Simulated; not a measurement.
PBE exchange is replaced step by step with exact exchange (0 % is PBE, 25 % PBE0; no dispersion term), basis def2-SVP. System: SnHMe2(OSiMe3) (C₅H₁₆OSiSn). Total charge 0; singlet. Geometry: PBE-D4/def2-SVP.

Geometry of the singlet:

```xyz
24

Sn    1.599    1.018    0.081
H     1.900    0.618   -1.589
C     1.476    3.148    0.429
H     0.732    3.592   -0.260
H     2.461    3.627    0.265
H     1.152    3.321    1.473
C     2.934   -0.015    1.436
H     2.890   -1.102    1.238
H     2.610    0.179    2.476
H     3.975    0.340    1.303
O    -0.246    0.345    0.549
Si   -1.248   -0.734   -0.260
C    -1.860    0.032   -1.879
C    -2.708   -1.094    0.879
C    -0.313   -2.336   -0.648
H    -2.560   -0.646   -2.412
H    -1.015    0.248   -2.566
H    -2.394    0.986   -1.686
H    -3.250   -0.159    1.129
H    -3.429   -1.794    0.406
H    -2.363   -1.548    1.831
H     0.551   -2.145   -1.319
H     0.073   -2.806    0.280
H    -0.967   -3.077   -1.155
```

In the def2 sets Sn takes a core potential; there is no spin–orbit coupling.

```json
{"exact exchange (%)": "0", "HOMO (eV)": "-5.81", "LUMO (eV)": "-0.44", "gap (eV)": "5.37"}
{"exact exchange (%)": "5", "HOMO (eV)": "-6.10", "LUMO (eV)": "-0.25", "gap (eV)": "5.85"}
{"exact exchange (%)": "10", "HOMO (eV)": "-6.39", "LUMO (eV)": "-0.06", "gap (eV)": "6.33"}
{"exact exchange (%)": "15", "HOMO (eV)": "-6.68", "LUMO (eV)": "0.13", "gap (eV)": "6.81"}
{"exact exchange (%)": "25", "HOMO (eV)": "-7.26", "LUMO (eV)": "0.49", "gap (eV)": "7.75"}
{"exact exchange (%)": "35", "HOMO (eV)": "-7.84", "LUMO (eV)": "0.84", "gap (eV)": "8.68"}
{"exact exchange (%)": "50", "HOMO (eV)": "-8.71", "LUMO (eV)": "1.33", "gap (eV)": "10.04"}
```

Timing: 7 timed runs behind this (inputs of 24 atoms) took 2.1 to 4.8 s of wall time each (median 3.6 s), on one NVIDIA H100 GPU, with 2 threads of AMD EPYC 7R13. Among them: PBE-D4/def2-SVP single point, 2.1 s. Launch command: `dft run in.yaml --threads 2 --pin off --events-out ev --progress --plain --max-ram 32768MiB --backend cuda --devices 0, --max-vram 18GiB`. The hosts and some GPUs were shared, and the program was a development build.
